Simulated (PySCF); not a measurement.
# Spin states of AtF

Unrestricted PBE0; At def2-TZVPP with ECP60, F def2-TZVPP; scalar-relativistic core potentials (PySCF 2.14). Outer shells of the fragments: At 5d10 6s2 6p5; F 2s2 2p5.

Followed along the bond (rough minima from three points):

```json
{"2Ms+1": "1", "unpaired": "none", "⟨S²⟩ at the start": "0.00", "R at minimum (Å)": "2.01", "Te (eV)": "0.00"}
{"2Ms+1": "3", "unpaired": "σ ↑, π ↑", "⟨S²⟩ at the start": "2.01", "R at minimum (Å)": "none in the scan", "Te (eV)": "≤ 1.42"}
```

Solutions found at the starting distance of 2.040 Å, counted from the lowest of them; the search is not exhaustive and high or unbound solutions are not listed, so other states can lie among these:

| 2Ms+1 | unpaired | term | E (eV) | ⟨S²⟩ | ⟨Lz²⟩ | μ (D) |
| --- | --- | --- | --- | --- | --- | --- |
| 1 | none | ¹Σ⁺ | 0.00 | 0.00 | 0.00 | -2.73 |
| 3 | σ ↑, π ↑ | ³Π | 1.62 | 2.01 | 1.01 | -2.62 |
| 1 | σ ↑, π ↓ | mixed | 1.93 | 1.01 | 1.01 | -2.52 |
| 3 | π ↑↑ | ³Σ⁻ | 4.33 | 2.01 | 0.00 | -2.31 |
| 1 | π ↑↓ | mixed | 4.64 | 1.01 | 2.02 | -2.23 |
| 1 | none | mixed | 5.55 | 0.00 | 2.01 | -2.01 |
| 3 | σ ↑↑ | ³Σ⁺ | 5.90 | 2.00 | 0.00 | 1.25 |
| 3 | π ↑↑ | mixed | 7.22 | 2.00 | 2.02 | 2.18 |

A term symbol is given only where ⟨S²⟩ and ⟨Lz²⟩ are close to those of a pure state; real π, δ and φ orbitals otherwise mix terms. A positive dipole means At(−)F(+).

These are scalar-relativistic numbers at best; spin–orbit coupling would shift them, the dissociation energy most. Counting both spins, an empty level lies below a filled one in some of these solutions, because spin and occupation are held.

Run time: the PySCF run behind this (2 atoms in its input) took 24 s of wall time on one thread of Intel Xeon Platinum 8488C (Sapphire Rapids). The host was shared, so the time is rough.
